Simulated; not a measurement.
All-electron atom: Hg III in [Xe] 4f14 5d10. Method: Dirac Kohn-Sham, HCTH/407, spin-unpolarised, spherical densities, finite nucleus; Fermi nuclear charge, rms radius 5.4648 fm; computed with a radial shooting solver on a logarithmic mesh with Libxc functionals.

Normalised radial functions P(r) = r R(r) (large component), r in bohr:

r	5p3/2	5d5/2
0.002474	0.0081	0.0001
0.003352	0.0140	0.0002
0.004543	0.0238	0.0004
0.006158	0.0398	0.0010
0.008345	0.0649	0.0022
0.01131	0.1025	0.0050
0.01533	0.1544	0.0111
0.02077	0.2172	0.0235
0.02815	0.2763	0.0476
0.03816	0.2984	0.0901
0.05171	0.2343	0.1558
0.07008	0.0464	0.2371
0.09574	-0.2344	0.2988
0.1298	-0.4164	0.2667
0.1759	-0.2728	0.0791
0.2383	0.2080	-0.2242
0.323	0.6019	-0.4391
0.4378	0.3864	-0.3265
0.5933	-0.3805	0.1260
0.8041	-1.0369	0.6443
1.09	-1.0817	0.9102
1.477	-0.6733	0.8334
2.002	-0.2636	0.5585
2.713	-0.0614	0.2774
3.676	-0.0077	0.0992
4.982	-0.0004	0.0208
6.753	0.0000	0.0022
9.152	0.0000	0.0001

5p3/2: eigenvalue -81.556 eV, 3 radial nodes at r = 0.0741, 0.212, 0.517 bohr, <r> = 1.07 bohr, 90 % of the charge inside 1.55 bohr. 5d5/2: eigenvalue -28.445 eV, 2 radial nodes at r = 0.191, 0.552 bohr, <r> = 1.45 bohr, 90 % of the charge inside 2.23 bohr.

Run time: the run behind this took 0.2 s of wall time on one thread (processor not recorded).
